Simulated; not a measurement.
All-electron atom: Cm3+ in [Rn] 5f6 7p1 (not the ground configuration). Calculated with a radial shooting solver on a logarithmic mesh with Libxc functionals: Dirac Kohn-Sham, LDA (Slater exchange, Perdew-Wang correlation), spin-unpolarised, spherical densities, finite nucleus; open shells fill j = l - 1/2 first; Fermi nuclear charge, rms radius 5.8153 fm.

Normalised radial functions P(r) = r R(r) (large component), r in bohr:

r	6s1/2	6p3/2	5f7/2
0.001156	0.0862	0.0019	0.0000
0.001867	0.1110	0.0046	0.0000
0.003018	0.1340	0.0107	0.0000
0.004838	0.1433	0.0237	0.0000
0.007819	0.1181	0.0500	0.0001
0.01254	0.0343	0.0948	0.0003
0.02026	-0.1090	0.1525	0.0019
0.03274	-0.2124	0.1720	0.0097
0.05249	-0.0806	0.0560	0.0413
0.08482	0.2509	-0.1865	0.1437
0.1371	0.1288	-0.1599	0.3557
0.2198	-0.4002	0.2729	0.5125
0.3552	0.1272	0.0900	0.1901
0.5694	0.5139	-0.4940	-0.5850
0.9202	-0.7068	0.2087	-0.9952
1.487	-0.9294	0.9233	-0.6982
2.384	-0.2495	0.5058	-0.2603
3.853	-0.0132	0.0719	-0.0419
6.226	-0.0001	0.0016	-0.0017
9.982	0.0000	0.0000	0.0000

6s1/2: eigenvalue -86.009 eV, 5 radial nodes at r = 0.0143, 0.0592, 0.152, 0.334, 0.717 bohr, <r> = 1.33 bohr, 90 % of the charge inside 1.88 bohr. 6p3/2: eigenvalue -51.918 eV, 4 radial nodes at r = 0.0591, 0.165, 0.377, 0.842 bohr, <r> = 1.68 bohr, 90 % of the charge inside 2.40 bohr. 5f7/2 (empty): eigenvalue -36.680 eV, 1 radial node at r = 0.404 bohr, <r> = 1.17 bohr, 90 % of the charge inside 1.85 bohr.

Cost: the run behind this took 0.21 s of wall time on one thread (processor not recorded).
